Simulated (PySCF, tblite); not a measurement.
C₄H₈S₂Si.
Z-matrix (Å and degrees, GFN2-xTB geometry), rows numbered from 1:
```
C 
C   1  1.4884
C   2  1.3299  1  125.67
S   3  1.7744  2  119.61  1   175.54
C   4  1.8203  3   99.79  2   148.33
Si  5  1.9018  4  107.20  3    41.94
S   3  1.7824  2  122.39  1    -1.00
H   1  1.0894  2  110.10  3   126.33
H   1  1.0898  2  109.97  3  -115.02
H   1  1.0864  2  110.68  3     5.26
H   2  1.0820  1  116.67  3   179.05
H   5  1.0862  4  106.05  3   162.74
H   5  1.0896  4  108.39  3   -80.82
H   6  1.4533  5  111.78  4  -148.51
H   6  1.4577  5  110.74  4    81.27
```

Method: CAM-B3LYP/def2-SVPD in PySCF (dipole) on a GFN2-xTB geometry, gas phase.

Masses are those of the commonest isotopes; rigid-rotor values at the optimised geometry. The values belong to one conformer with, in the numbering `[CH3:1]/[CH:2]=[C:3]1/[S:4][CH2:5][SiH2:6][S:7]1`, C2–C3–S4–C5 148°, C3–S4–C5–Si6 42°, S4–C5–Si6–S7 -34°, C5–Si6–S7–C3 13°.

Q: Give the principal moments of inertia and the rotational constants in MHz.

A: Ia = 211.77, Ib = 408.61, Ic = 592.17 u·Å²; 505379 MHz·u·Å²/I gives A = 2386, B = 1237, C = 853.4 MHz.

Q: Classify the top.

A: An asymmetric top: κ = (2 × 1237 − 2386 − 853.4)/(2386 − 853.4) = -0.50.

Q: Is it planar, by Δ = Ic − Ia − Ib?

A: Not planar: Δ = Ic − Ia − Ib = -28.21 u·Å². For a rigid frame Δ = −2 Σ m c², so Σ m c² = 14.11 u·Å² lies off the ab plane: 7.28 from hydrogen and 6.83 from heavier atoms. The atom farthest from that plane is 1.63 Å away.

Q: Predict some low-J microwave lines.

A: The dipole components are |μa| = 1.10 D, |μb| = 0.03 D, |μc| = 0.87 D. Intensities carry the squares of the components, which stand as 1.00 : 0.00 : 0.63 (a : b : c). Some lines, for components of 0.1 D or more:

```tsv
type	branch	J(Ka,Kc)	MHz	lower level (cm⁻¹)
a	Q	1(1,0) ← 1(1,1)	383	0.108
c	Q	2(1,2) ← 2(0,2)	847	0.206
c	Q	1(1,1) ← 1(0,1)	1150	0.070
a	Q	2(1,1) ← 2(1,2)	1150	0.235
a	R	1(0,1) ← 0(0,0)	2090	0.000
c	Q	2(2,1) ← 2(1,1)	3449	0.273
c	R	1(1,0) ← 0(0,0)	3623	0.000
a	R	2(1,2) ← 1(1,1)	3797	0.108
a	R	2(0,2) ← 1(0,1)	4100	0.070
a	R	2(1,1) ← 1(1,0)	4564	0.121
c	R	2(1,1) ← 1(0,1)	6097	0.070
c	R	2(2,0) ← 1(1,0)	8094	0.121
c	R	2(2,1) ← 1(1,1)	8396	0.108
```

Its GFN2-xTB frequencies are all real (lowest 35 cm⁻¹). These are rigid-rotor constants of the computed structure; measured ground-state constants (B0) also hold zero-point vibration. A rigid rotor knows nothing of internal rotation, which can split or shift real lines.

Hardware: Arm Neoverse N1, one thread, shared host. Cost: 82 s, 1.0 GiB resident at most. This is the CAM-B3LYP/def2-SVPD job that gave the dipole, with the excitations it also computed.
